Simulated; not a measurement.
Reactions of C2H4BCl (`BC(=C)Cl`).

Computed with an electronic-structure code on PBE0-D4/def2-TZVP structures; ΔE is electronic, products minus reactants. CBS: MP2 limit from def2 TZ/QZ plus the TZ coupled-cluster correction, frozen cores. This one scheme is used for every species. For Br outer-core shells are correlated without core-valence functions, which leaves a few kJ/mol of doubt a bond. Scalar relativity is left out up to krypton. One conformer a species, not always the lowest.

**Question.** Order these by ΔE at CCSD(T)/CBS, lowest first. (An estimate is asked.)
A. `BC(=C)Cl` + `NC(=O)S` → `BNC(=O)S` + `C=CCl`
B. `BC(=C)Cl` + CH₃SH → `BC(=C)SC` + HCl
C. `BC(=C)Cl` + H–F → `C=C(F)Cl` + BH₃
D. `BC(=C)Cl` + `[SiH3][SiH2]Cl` → `B[SiH]([SiH3])Cl` + `C=CCl`
E. `BC(=C)Cl` + `N=CO` → `BOC=N` + `C=CCl`
F. `BC(=C)Cl` + `CCOCN` → `BOCN` + `C=C(Cl)CC`
G. `BC(=C)Cl` + `CNCF` → `BN(C)CF` + `C=CCl`
H. `BC(=C)Cl` + `C[SiH](O)Br` → `BO[SiH](C)Br` + `C=CCl`

**Answer.** F (-171.6 kJ/mol), G (-117.3 kJ/mol), H (-108.7 kJ/mol), A (-99.4 kJ/mol), E (-84.3 kJ/mol), B (-24.3 kJ/mol), D (+42.7 kJ/mol), C (+117.7 kJ/mol).

Largest T1 diagnostic: 0.016, for `BNC(=O)S`.

Wall-clock times of runs on species here (2 to 14 atoms): PBE0-D4/def2-TZVP relaxation (21 runs), 0.65 to 47 s each; PBE0-D4/def2-TZVP vibrational analysis (17 runs), 1.2 s to 3.1 min each. They ran on 2 to 4 threads of various AMD EPYC, Arm Neoverse and Intel Xeon processors (where recorded). Some hosts were shared with other jobs. The program was a development build.
